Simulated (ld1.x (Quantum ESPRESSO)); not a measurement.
# Pseudopotential generation for Ti (Z = 22): ultrasoft, PBE, scalar-relativistic.

ld1.x (Quantum ESPRESSO) 7.5 input, shortened:

```
&input
   title='Ti', zed=22., rel=1, dft='PBE', iswitch=3,
   config='[Ar] 3d2 4s1 4p0'
 /
 &inputp
   pseudotype=3, tm=.true., lloc=-1, rcloc=1.95,
   nlcc=.true., new_core_ps=.true., rcore=0.80
 /
6
3S  1  0   2.00   0.00  1.40  1.70  0.0
4S  2  0   1.00   0.00  1.40  1.70  0.0
3P  2  1   6.00   0.00  1.45  1.55  0.0
4P  3  1   0.00   0.00  1.45  1.55  0.0
3D  3  2   2.00   0.00  2.25  2.60  0.0
3D  3  2   0.00   0.40  2.25  2.60  0.0
 &test
   configts(1)='3s2 3p6 3d2 4s1 4p0'
 /
```

All-electron outer shells of the reference configuration (PBE, scalar-relativistic, ld1.x):

```json
{"shell": "2p", "level (eV)": "-451.51", "outermost node (bohr)": "–", "outermost maximum (bohr)": "0.22"}
{"shell": "3s", "level (eV)": "-69.92", "outermost node (bohr)": "0.40", "outermost maximum (bohr)": "0.87"}
{"shell": "3p", "level (eV)": "-46.15", "outermost node (bohr)": "0.37", "outermost maximum (bohr)": "0.90"}
{"shell": "3d", "level (eV)": "-11.37", "outermost node (bohr)": "–", "outermost maximum (bohr)": "0.98"}
{"shell": "4s", "level (eV)": "-10.35", "outermost node (bohr)": "1.24", "outermost maximum (bohr)": "2.74"}
{"shell": "4p", "level (eV)": "-6.61", "outermost node (bohr)": "1.37", "outermost maximum (bohr)": "3.35"}
```

Task: Is the overlap operator S = 1 + Σ q|β⟩⟨β| positive definite (Bessel basis up to 400 Ry)?

Result: Yes: its lowest eigenvalue is 0.07 (s channel).

Task: Tests: 3s2 3p6 3d2 4s2 4p0; 3s2 3p6 3d2 4s0 4p0; 3s2 3p6 3d1 4s0 4p0; 3s2 3p6 3d2 4s1 4p1; 3s2 3p6 3d0 4s0 4p0; 3s2 3p5 3d2 4s2 4p0; 3s2 3p6 3d2 4s0 4p2. Which has the largest error in its energy relative to the reference configuration, and how large is it?

Result: 3s2 3p5 3d2 4s2 4p0, with -3603 meV (all-electron minus pseudo) on +38.21 eV.

A Bessel basis up to 400 Ry misses an occupied level by 0.70 Ry, so cutoffs and ghosts were not judged. The potential misses its own reference levels by up to 1.3 eV, so it is not fit for use.

Timing: the run behind this took 1.6 s of wall time on one thread (processor not recorded).
